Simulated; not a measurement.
These are the eigenvalues of the occupied orbitals of an atom or ion with whole-number occupations (eV). Method: scalar-relativistic Kohn-Sham, r2SCAN, spin-polarised, spherical densities, finite nucleus; meta-GGA in the generalised Kohn-Sham scheme; Fermi nuclear charge, rms radius of each element as measured or else 0.836 A^(1/3) + 0.57 fm; computed with a radial shooting solver on a logarithmic mesh with Libxc functionals.

| orbital | eigenvalue |
|---|---|
| 1s down | -170046.5 |
| 1s up | -170046.5 |
| 2s up | -33903.63 |
| 2s down | -33903.48 |
| 2p up | -26274.71 |
| 2p down | -26274.58 |
| 3s up | -8988.609 |
| 3s down | -8988.598 |
| 3p up | -6933.061 |
| 3p down | -6933.046 |
| 3d up | -5556.359 |
| 3d down | -5556.280 |
| 4s up | -2510.568 |
| 4s down | -2510.479 |
| 4p up | -1842.576 |
| 4p down | -1842.516 |
| 4d up | -1315.589 |
| 4d down | -1315.501 |
| 4f up | -808.3682 |
| 4f down | -808.2766 |
| 5s up | -623.8019 |
| 5s down | -623.5077 |
| 5p up | -406.4885 |
| 5p down | -406.2600 |
| 5d up | -218.9960 |
| 5d down | -218.8194 |
| 6s up | -109.1014 |
| 6s down | -108.0951 |
| 6p up | -55.3081 |
| 6p down | -52.8826 |
| 5f up | -46.5792 |
| 5f down | -46.0922 |
| 7s up | -16.1179 |
| 6d up | -14.3458 |
| 7s down | -13.7764 |

Which element is it, and in what charge state? The configuration may be excited. Open shells, if any, are filled with parallel spins first.

Answer. Z = 107, bohrium, charge +1: Bh+ in [Rn] 5f14 6d4 7s2. The list shows which subshells hold electrons but not how many an open one holds; the 1s level, -6249.1 hartree, gives Z - s = 111.8 by -(Z - s)^2/2, which with screening and relativity narrows Z to a few neighbours, and the depths of the outer levels then fix element, charge and occupations together.

Timing: the calculation behind this took 0.34 s on one thread (processor not recorded).
